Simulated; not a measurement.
Values are calculated unless marked as measured or tabulated.
All-electron atom: the nobelium ion No+ in [Rn] 5f14 7s1 (the NIST ground configuration).

Level of theory: Dirac Kohn-Sham, PBE, spin-unpolarised, spherical densities, point nucleus (a radial shooting solver on a logarithmic mesh with Libxc functionals).

Energy parts (Ry):
total: -73623.6239
kinetic: 97072.8096
electron-nucleus: -196517.6539
Hartree: 26989.3486
exchange-correlation: -1168.1283

Orbitals (lengths in bohr, moments of r in powers of bohr; <r^-3> diverges for s and p1/2; r(max) is where P^2 peaks):
[
 {"orbital": "1s1/2", "occ.": "2", "eigenvalue (Ry)": "-11025.25", "<r>": "0.01157", "<1/r>": "151.4", "r(max)": "0.006594", "<r^-3>": "-"},
 {"orbital": "2s1/2", "occ.": "2", "eigenvalue (Ry)": "-2144.910", "<r>": "0.04770", "<1/r>": "39.23", "r(max)": "0.04101", "<r^-3>": "-"},
 {"orbital": "2p1/2", "occ.": "2", "eigenvalue (Ry)": "-2073.166", "<r>": "0.03802", "<1/r>": "38.99", "r(max)": "0.02829", "<r^-3>": "-"},
 {"orbital": "2p3/2", "occ.": "4", "eigenvalue (Ry)": "-1595.433", "<r>": "0.04974", "<1/r>": "25.71", "r(max)": "0.03864", "<r^-3>": "51760"},
 {"orbital": "3s1/2", "occ.": "2", "eigenvalue (Ry)": "-558.5472", "<r>": "0.1251", "<1/r>": "14.02", "r(max)": "0.1167", "<r^-3>": "-"},
 {"orbital": "3p1/2", "occ.": "2", "eigenvalue (Ry)": "-526.2873", "<r>": "0.1168", "<1/r>": "13.87", "r(max)": "0.1073", "<r^-3>": "-"},
 {"orbital": "3p3/2", "occ.": "4", "eigenvalue (Ry)": "-413.2394", "<r>": "0.1377", "<1/r>": "10.34", "r(max)": "0.1276", "<r^-3>": "13450"},
 {"orbital": "3d3/2", "occ.": "4", "eigenvalue (Ry)": "-365.0249", "<r>": "0.1180", "<1/r>": "10.24", "r(max)": "0.09730", "<r^-3>": "2418"},
 {"orbital": "3d5/2", "occ.": "6", "eigenvalue (Ry)": "-343.7133", "<r>": "0.1240", "<1/r>": "9.621", "r(max)": "0.1025", "<r^-3>": "1738"},
 {"orbital": "4s1/2", "occ.": "2", "eigenvalue (Ry)": "-150.5868", "<r>": "0.2695", "<1/r>": "5.998", "r(max)": "0.2587", "<r^-3>": "-"},
 {"orbital": "4p1/2", "occ.": "2", "eigenvalue (Ry)": "-135.6923", "<r>": "0.2665", "<1/r>": "5.870", "r(max)": "0.2539", "<r^-3>": "-"},
 {"orbital": "4p3/2", "occ.": "4", "eigenvalue (Ry)": "-104.7303", "<r>": "0.3060", "<1/r>": "4.662", "r(max)": "0.2920", "<r^-3>": "3756"},
 {"orbital": "4d3/2", "occ.": "4", "eigenvalue (Ry)": "-81.98049", "<r>": "0.2991", "<1/r>": "4.491", "r(max)": "0.2784", "<r^-3>": "648.2"},
 {"orbital": "4d5/2", "occ.": "6", "eigenvalue (Ry)": "-76.56556", "<r>": "0.3103", "<1/r>": "4.271", "r(max)": "0.2888", "<r^-3>": "451.5"},
 {"orbital": "4f5/2", "occ.": "6", "eigenvalue (Ry)": "-46.58661", "<r>": "0.2921", "<1/r>": "4.038", "r(max)": "0.2401", "<r^-3>": "118.2"},
 {"orbital": "4f7/2", "occ.": "8", "eigenvalue (Ry)": "-45.06470", "<r>": "0.2974", "<1/r>": "3.956", "r(max)": "0.2445", "<r^-3>": "109.0"},
 {"orbital": "5s1/2", "occ.": "2", "eigenvalue (Ry)": "-35.13221", "<r>": "0.5454", "<1/r>": "2.728", "r(max)": "0.5241", "<r^-3>": "-"},
 {"orbital": "5p1/2", "occ.": "2", "eigenvalue (Ry)": "-28.94500", "<r>": "0.5611", "<1/r>": "2.609", "r(max)": "0.5342", "<r^-3>": "-"},
 {"orbital": "5p3/2", "occ.": "4", "eigenvalue (Ry)": "-20.79621", "<r>": "0.6439", "<1/r>": "2.142", "r(max)": "0.6094", "<r^-3>": "980.6"},
 {"orbital": "5d3/2", "occ.": "4", "eigenvalue (Ry)": "-11.93924", "<r>": "0.7009", "<1/r>": "1.923", "r(max)": "0.6423", "<r^-3>": "146.0"},
 {"orbital": "5d5/2", "occ.": "6", "eigenvalue (Ry)": "-10.74765", "<r>": "0.7290", "<1/r>": "1.833", "r(max)": "0.6656", "<r^-3>": "99.44"},
 {"orbital": "5f5/2", "occ.": "6", "eigenvalue (Ry)": "-1.02263", "<r>": "1.036", "<1/r>": "1.303", "r(max)": "0.7778", "<r^-3>": "14.12"},
 {"orbital": "5f7/2", "occ.": "8", "eigenvalue (Ry)": "-0.85115", "<r>": "1.081", "<1/r>": "1.255", "r(max)": "0.7951", "<r^-3>": "12.44"},
 {"orbital": "6s1/2", "occ.": "2", "eigenvalue (Ry)": "-5.19079", "<r>": "1.207", "<1/r>": "1.123", "r(max)": "1.097", "<r^-3>": "-"},
 {"orbital": "6p1/2", "occ.": "2", "eigenvalue (Ry)": "-3.35466", "<r>": "1.348", "<1/r>": "0.9920", "r(max)": "1.188", "<r^-3>": "-"},
 {"orbital": "6p3/2", "occ.": "4", "eigenvalue (Ry)": "-2.13906", "<r>": "1.647", "<1/r>": "0.7831", "r(max)": "1.419", "<r^-3>": "131.5"},
 {"orbital": "7s1/2", "occ.": "1", "eigenvalue (Ry)": "-0.72123", "<r>": "3.411", "<1/r>": "0.3669", "r(max)": "2.937", "<r^-3>": "-"}
]

The highest occupied level is 7s1/2 at -9.813 eV. Summed over all electrons, <r^2> = 65.17 bohr^2, which gives a Langevin (diamagnetic) susceptibility term of -51.6 x 10^-6 cm^3/mol.

The calculation behind this took 0.31 s (wall time) on one thread (processor not recorded).
